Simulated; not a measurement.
Values are calculated unless marked as measured or tabulated.
Ionisation ladder of tantalum, from Ta I to Ta XXII. Each ion is in the ground configuration listed by NIST, and IE = E(next ion) - E(this ion). Level of theory: scalar-relativistic Kohn-Sham, BLYP, spin-polarised, spherical densities, finite nucleus; open shells are filled with parallel spins first (spin-orbit coupling, left out, can overturn this in heavy ions); Fermi nuclear charge, rms radius 5.3507 fm (a radial shooting solver on a logarithmic mesh with Libxc functionals).

| species | configuration | E (hartree) | IE, Delta-SCF (eV) | -e(HOMO) (eV) | HOMO | <r> HOMO (bohr) | IE, NIST (eV) | kind | error (eV) |
|---|---|---|---|---|---|---|---|---|---|
| Ta I | [Xe] 4f14 5d3 6s2 | -15603.2569 | 7.615 | 3.943 | 5d up | 2.22 | 7.550 | exp. | +0.065 |
| Ta II | [Xe] 4f14 5d3 6s1 | -15602.9770 | 15.549 | 11.048 | 5d up | 2.10 | 16.2 | semi-emp. | -0.651 |
| Ta III | [Xe] 4f14 5d3 | -15602.4056 | 24.233 | 18.968 | 5d up | 1.98 | 23 | theory | +1.133 |
| Ta IV | [Xe] 4f14 5d2 | -15601.5151 | 35.531 | 29.709 | 5d up | 1.84 | 35 | theory | +0.531 |
| Ta V | [Xe] 4f14 5d1 | -15600.2093 | 47.778 | 41.526 | 5d up | 1.74 | 48.27 | semi-emp. | -0.494 |
| Ta VI | [Xe] 4f14 | -15598.4535 | 94.807 | 82.096 | 4f | 0.632 | 94.01 | semi-emp. | +0.797 |
| Ta VII | [Xe] 4f13 | -15594.9694 | 122.90 | 107.75 | 4f down | 0.611 | 119 | theory | +3.9 |
| Ta VIII | [Kr] 4d10 4f13 5s2 5p5 | -15590.4529 | 140.54 | 127.92 | 4f down | 0.605 | 139 | theory | +1.5 |
| Ta IX | [Kr] 4d10 4f13 5s2 5p4 | -15585.2880 | 158.52 | 148.71 | 4f down | 0.599 | 159 | theory | -0.5 |
| Ta X | [Kr] 4d10 4f13 5s2 5p3 | -15579.4624 | 181.35 | 170.10 | 4f down | 0.593 | 180 | theory | +1.4 |
| Ta XI | [Kr] 4d10 4f13 5s2 5p2 | -15572.7977 | 200.57 | 191.03 | 5p up | 1.13 | 213 | theory | -12.4 |
| Ta XII | [Kr] 4d10 4f13 5s2 5p1 | -15565.4268 | 219.98 | 210.38 | 5p up | 1.11 | 235 | theory | -15.0 |
| Ta XIII | [Kr] 4d10 4f13 5s2 | -15557.3427 | 255.65 | 239.40 | 4f down | 0.581 | 262 | theory | -6.4 |
| Ta XIV | [Kr] 4d10 4f12 5s2 | -15547.9478 | 289.11 | 272.14 | 4f down | 0.566 | 304 | theory | -14.9 |
| Ta XV | [Kr] 4d10 4f11 5s2 | -15537.3232 | 332.99 | 306.32 | 4f down | 0.553 | 338 | theory | -5.0 |
| Ta XVI | [Kr] 4d10 4f11 5s1 | -15525.0859 | 359.45 | 332.98 | 4f down | 0.547 | 363 | theory | -3.6 |
| Ta XVII | [Kr] 4d10 4f11 | -15511.8766 | 379.15 | 360.79 | 4f down | 0.544 | 396 | theory | -16.9 |
| Ta XVIII | [Kr] 4d10 4f10 | -15497.9431 | 416.74 | 397.76 | 4f down | 0.532 | 439 | theory | -22.3 |
| Ta XIX | [Kr] 4d10 4f9 | -15482.6281 | 455.57 | 435.98 | 4f down | 0.521 | 482 | theory | -26.4 |
| Ta XX | [Kr] 4d10 4f8 | -15465.8862 | 495.59 | 475.42 | 4f down | 0.511 | 530 | theory | -34.4 |
| Ta XXI | [Kr] 4d10 4f7 | -15447.6736 | 547.21 | 526.05 | 4f up | 0.498 | 570 | theory | -22.8 |
| Ta XXII | [Kr] 4d10 4f6 | -15427.5642 | 590.37 | 568.65 | 4f up | 0.489 | 610 | theory | -19.6 |

Reference values: NIST Atomic Spectra Database (exp. = measured, semi-emp. = semi-empirical, theory = theoretical value adopted there). Errors are taken from the NIST values before rounding. The ionisation energy per charge of the ion left behind rises most, in proportion, at Ta VI ([Xe] 4f14), from 9.556 to 15.801 eV. Against the entries that are not theoretical the mean signed error is -0.8 % and the largest -4.0 %. Open shells are spherical and high-spin; term and fine-structure splittings are not resolved. Spin-orbit splitting is averaged out at the scalar-relativistic level.

Timing: 23 timed runs behind this took 0.21 to 0.33 s of wall time each (median 0.27 s), on one thread (processor not recorded).
